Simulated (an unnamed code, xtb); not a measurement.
**CHAl2F2: which of two structures lies lower**

We compare I, a doublet given by its coordinates, with II, `[F][Al]1[CH][Al]1[F]`, a doublet. Both are isolated molecules in the gas phase, relaxed with r2SCAN-D4/def2-SVP.

I (Å):

```xyz
6

C    -1.9022   -0.5067    0.6039
Al   -1.9023   -0.3227    2.4254
Al   -1.1635    1.1948    0.4423
F    -2.1771   -0.8046    3.9855
F    -1.1837    1.3442    2.3788
H    -2.1928   -1.2576   -0.1333
```

Close contacts (Å): C1–Al2 1.83, C1–Al3 1.86, Al2–Al3 2.60, Al2–F4 1.66, Al2–F5 1.82, Al3–F5 1.94, C1–H6 1.09.

II (Å):

```yaml
atoms:
  - { symbol: C, position_ang: [-1.5266, -0.5177, 1.6619] }
  - { symbol: Al, position_ang: [-2.2214, -2.0908, 0.9594] }
  - { symbol: Al, position_ang: [-1.2267, -0.0192, -0.1023] }
  - { symbol: F, position_ang: [-2.8287, -3.6291, 1.1184] }
  - { symbol: F, position_ang: [-0.6046, 1.0026, -1.2552] }
  - { symbol: H, position_ang: [-1.8205, 0.0753, 2.5437] }
```

Task: Which of the two would you expect CCSD(T)/def2-SVP electronic energies to favour?

Result: Structure I; the calculation gives E(II) − E(I) = +77.6 kJ/mol.

How the difference moves with the method:

| level | geometry | E(II) − E(I) (kJ/mol) | departure from the last row (kJ/mol) | job, with rough time for the two |
| --- | --- | --- | --- | --- |
| GFN2-xTB | GFN2-xTB | −67.2 | −144.8 | optimisation |
| HF/STO-3G | GFN2-xTB | +225.6 | +148.0 | single point, 4 s |
| r2SCAN-D4/def2-SVP//GFN2-xTB | GFN2-xTB | +48.0 | −29.6 | single point, 23 s |
| r2SCAN-D4/def2-SVP | r2SCAN-D4/def2-SVP | +68.7 | −8.9 | optimisation, 6.5 min |
| HF/def2-SVP | r2SCAN-D4/def2-SVP | +90.0 | +12.4 | part of the CCSD(T) run |
| MP2/def2-SVP | r2SCAN-D4/def2-SVP | +100.3 | +22.7 | part of the CCSD(T) run |
| CCSD(T)/def2-SVP | r2SCAN-D4/def2-SVP | +77.6 |  | single point, 79 s |

GFN2-xTB puts the two in the other order. The largest departure from CCSD(T)/def2-SVP is that of HF/STO-3G, 148.0 kJ/mol.

With harmonic frequencies from r2SCAN-D4/def2-SVP (ideal gas, rigid rotor, one conformer each, 298.15 K, 1 atm): the zero-point term adds −3.8 kJ/mol; ΔH is +75.6 and ΔG +70.2 kJ/mol.

Open shells are spin-unrestricted, with notable spin contamination under HF/STO-3G, HF/def2-SVP, MP2/def2-SVP, CCSD(T)/def2-SVP. The correlated steps freeze 13 core orbitals. Programs: unnamed code, xtb 6.7.1; the last row on 1 thread of AMD EPYC (Zen 3) on a shared host.

Wall time of the runs with 6 atoms in the input: unnamed code (12 runs), 1.9 s to 5.4 min each. They ran on one thread of AMD EPYC (Zen 3). The times give a sense of scale. The machines were shared, so the times are rough. The unnamed code was a development build.
